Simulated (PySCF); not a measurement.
H$_{6}$BN, triplet, at the geometry of the source list (a higher spin typed on purpose: for a closed-shell molecule this is an excited state). Base run: MP2/6-31G run with PySCF.

The PySCF input:
```python
from pyscf import gto, scf, mp

mol = gto.Mole()
mol.atom = '''
    B    -0.824500    0.108500   -0.017900
    N     0.820900   -0.110000    0.018300
    H    -1.225800   -0.630900   -0.859700
    H    -0.985700    1.257400   -0.288300
    H    -1.207600   -0.172300    1.073800
    H     1.018100   -1.066800    0.287500
    H     1.215800    0.535400    0.692800
    H     1.188900    0.078800   -0.906600
'''
mol.basis = '6-31g'
mol.charge = 0
mol.spin = 2
mol.verbose = 5
mol.build()

mf = scf.UHF(mol)
mf.kernel()

pt = mp.MP2(mf)
pt.kernel()
print('E(MP2) = %.10f' % pt.e_tot)
mf.analyze()
```

Each row names what was changed in the base input (with any setting that the change needs).

| change | ΔE vs base (kcal/mol) | SCF-reference <S^2> | SCF cycles | outcome |
|---|---|---|---|---|
| base | 0.000 | 2.023 | 22 | converged |
| charge = 0; multiplicity = 7 | - | - | 50 | not converged |
| charge = 1; multiplicity = 4 | 263.5 | 3.759 | 13 | converged |
| charge = 1; multiplicity = 2 | 41.02 | 0.773 | 21 | converged |
| charge = 2; multiplicity = 3 | 458.3 | 2.022 | 11 | converged |
| charge = 0; multiplicity = 5 | - | - | 50 | not converged |
| charge = -1; multiplicity = 2 | -106.3 | 0.755 | 11 | converged |
| charge = 0; multiplicity = 1 | -195.2 | 0.000 | 8 | converged |

Open shells are given as the SCF converged; they aren't shown to be the lowest states, and a large step between rows can be another state.

All states are at the same geometry, so the differences are vertical. Another spin state of an ion may lie lower. Anions depend strongly on diffuse functions, and one that lies above the neutral species isn't bound at this level. A row whose <S^2> is well above S(S+1) is a mixture of spin states.
